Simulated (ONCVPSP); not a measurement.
**Transferability test, ONCV potential for californium (Cf)**

* Element: californium (Cf)
* Generator: ONCVPSP 4.0.1
* Type: optimised norm-conserving Vanderbilt (ONCV)
* Functional: revPBE
* Relativity: scalar-relativistic
* Frozen core: [Xe] 4f14
* Valence charge: 30
* Reference configuration: 5d10 5f10 6s2 6p6 6d1 7s1
* Partial waves: 6s+7s: rc 1.95 bohr, ncon 4, nbas 7, qcut 4.9 1/bohr, 2 projectors; 6p: rc 2.05 bohr, ncon 3, nbas 8, qcut 5.2 1/bohr, 2 projectors, debl 0.3 Ha; 5d+6d: rc 1.40 bohr, ncon 4, nbas 9, qcut 12.4 1/bohr, 2 projectors; 5f: rc 1.00 bohr, ncon 4, nbas 7, qcut 12.2 1/bohr, 1 projector
* Local potential: polynomial inside 0.75 bohr (lpopt 5, dvloc0 0 Ha)
* Core correction: Teter function, fcfact 4.5, rcfact 1.65

In the p channel the program set the typed energies aside and used -0.884, 0.250 Ha.

Energies are relative to the spin-unpolarised reference configuration 5d10 5f10 6s2 6p6 6d1 7s1; without spin polarisation the order of configurations can differ from experiment. Not all tests gave a result: 1 of 4 tests not solved or not reliable.

| valence configuration | charge | ΔE all-electron (eV) | error AE − PS (meV) |
| --- | --- | --- | --- |
| 5d10 5f10 6s2 6p6 6d0 7s2 | 0 | -3.185 | +3.3 |
| 5d10 5f10 6s2 6p6 6d0 7s1 | +1 | 3.302 | -0.9 |
| 5d10 5f11 6s2 6p6 6d0 7s0 | +1 | 3.593 | -24 |

Note: ghosts flagged at negative energy: s at -781.9 eV, p at -438.1 eV; GHOST(+) flagged for s at 31.3 eV. A true bound ghost makes a file unfit for plane-wave use.

Time and hardware: the ONCVPSP run behind this took 4.9 s on one thread (processor not recorded).
